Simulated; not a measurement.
Results of a calculation; reference values are marked as such.
Os II, configuration [Xe] 4f14 5d6 5f1 (not the ground configuration).

Code: a radial shooting solver on a logarithmic mesh with Libxc functionals. Model: scalar-relativistic Kohn-Sham, r2SCAN, spin-polarised, spherical densities, finite nucleus; open shells are filled with parallel spins first (spin-orbit coupling, left out, can overturn this in heavy ions); meta-GGA in the generalised Kohn-Sham scheme; Fermi nuclear charge, rms radius 5.4126 fm.

Energy parts (hartree):
total: -17251.9076
kinetic: 19114.9462
electron-nucleus: -42715.2923
Hartree: 6686.9171
exchange-correlation: -338.4786

Orbitals (lengths in bohr, moments of r in powers of bohr; r(max) is where P^2 peaks):
orbital,occ.,eigenvalue (hartree),<r^2>,<r^4>,r(max),<r>
1s down,1,-2717.824,0.0004336,5.129e-07,0.01103,0.01774
1s up,1,-2717.823,0.0004336,5.129e-07,0.01103,0.01774
2s up,1,-474.7395,0.006641,0.00007631,0.06338,0.07489
2s down,1,-474.7265,0.006641,0.00007631,0.06337,0.07489
2p up,3,-413.3921,0.005534,0.00006073,0.05219,0.06728
2p down,3,-413.3821,0.005533,0.00006073,0.05219,0.06728
3s up,1,-111.2333,0.04291,0.002776,0.1786,0.1937
3s down,1,-111.2322,0.04291,0.002776,0.1786,0.1937
3p up,3,-93.13703,0.04383,0.003016,0.1772,0.1944
3p down,3,-93.13491,0.04383,0.003015,0.1772,0.1944
3d up,5,-72.87332,0.03639,0.002332,0.1446,0.1763
3d down,5,-72.86602,0.03639,0.002332,0.1446,0.1763
4s up,1,-24.08463,0.2104,0.06403,0.4048,0.4318
4s down,1,-24.07468,0.2105,0.06407,0.4049,0.4319
4p up,3,-18.12230,0.2396,0.08532,0.4250,0.4591
4p down,3,-18.11376,0.2397,0.08531,0.4250,0.4592
4d up,5,-10.67959,0.2767,0.1229,0.4347,0.4890
4d down,5,-10.66931,0.2765,0.1225,0.4348,0.4889
5s up,1,-3.96439,1.155,1.957,0.9171,1.014
5s down,1,-3.88346,1.134,1.881,0.9130,1.005
5p up,3,-2.46110,1.564,3.722,1.035,1.176
4f up,7,-2.42861,0.3849,0.3313,0.4068,0.5580
4f down,7,-2.41054,0.3789,0.3155,0.4067,0.5547
5p down,3,-2.35306,1.528,3.556,1.027,1.162
5d up,5,-0.76248,3.282,18.92,1.347,1.676
5d down,1,-0.62965,3.447,21.96,1.327,1.707
5f up,1,-0.09011,81.72,9940,7.717,8.540

The highest occupied level is 5f up at -2.452 eV. The spin density at the nucleus is -24.39 e/bohr^3 (1s 0.02, 2s -3.11, 3s 0.84, 4s 4.79, 5s -26.93). Spin moment in Bohr magnetons: 5. The density falls to 0.001 e/bohr^3 at r = 3.72 bohr.

Timing: the calculation behind this took 0.85 s on one thread (processor not recorded).
